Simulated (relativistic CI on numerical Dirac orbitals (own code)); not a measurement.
## One change at a time: Mc⁶⁷⁺

Base calculation: Dirac-Coulomb-Breit CI, separate exchange-only KLI orbitals for each configuration, model QED (radiative potential, 1s self-energy scaled to tabulated hydrogen-like ionisation energies up to Z = 110 and extrapolated), unscaled Slater integrals.

Configuration list (outside the closed core [Ar] 3d10): 4s2 4p6 4d10 4f2, 4s2 4p6 4d9 4f3, 4s2 4p6 4d10 4f 5s, 4s2 4p5 4d10 4f3, 4s2 4p6 4d10 5s2, 4s2 4p6 4d10 4f 5p, 4s2 4p6 4d9 4f2 5s, 4s 4p6 4d10 4f3, 4s2 4p6 4d10 5s 5p, 4s2 4p6 4d10 4f 5d, 4s2 4p6 4d9 4f 5s2, 4s2 4p6 4d9 4f2 5p, 4s2 4p6 4d10 5s 5d, 4s2 4p6 4d10 5p2, 4s2 4p6 4d10 4f 5f, 4s2 4p6 4d9 4f 5s 5p. Levels of other configurations are missing.

Variants: (1) QED terms removed; (2) non-relativistic limit. Shifts of the energy above 4s2 4p6 4d10 4f2 3H_4, in eV, for the lowest level and the first level of each name with at least 55 % of one term (blank where a level changes its place among those of its configuration and J or its character, or is not in the variant):

```csv
Level,Base,Δ(1),Δ(2)
4s2 4p6 4d10 4f2 3H_4,0.000,0.000,0.000
4s2 4p6 4d10 4f2 3F_2,7.139,-0.001,-3.564
4s2 4p6 4d10 4f2 3P_0,25.720,-0.003,-8.850
4s2 4p6 4d10 4f2 3H_5,51.895,-0.164,-51.895
4s2 4p6 4d10 4f2 3F_3,55.979,-0.164,-52.405
4s2 4p6 4d10 4f2 1I_6,64.229,-0.166,
4s2 4p6 4d10 4f2 3P_1,69.990,-0.163,-53.120
4s2 4p6 4d10 4f2 3H_6,107.722,-0.325,
4s2 4p6 4d10 4f2 3F_4,109.062,-0.328,
4s2 4p6 4d10 4f2 1S_0,137.356,-0.323,-97.263
4s2 4p6 4d9 4f3 5G°_2,412.065,+0.443,-22.044
```

At this charge energies of transitions that change n are usually good to better than 1 %, and those within a shell (Δn = 0) to a few per cent.

Ionisation energy from the two ground configurations alone: base 4636.08 eV.

LS names give the leading component of a level, which can be under half, so a name can repeat, a term be missing and a line seem to break the LS rules.

Run times: 3 timed runs behind this took 0.81 to 1.3 s of wall time each, on one thread (processor not recorded).
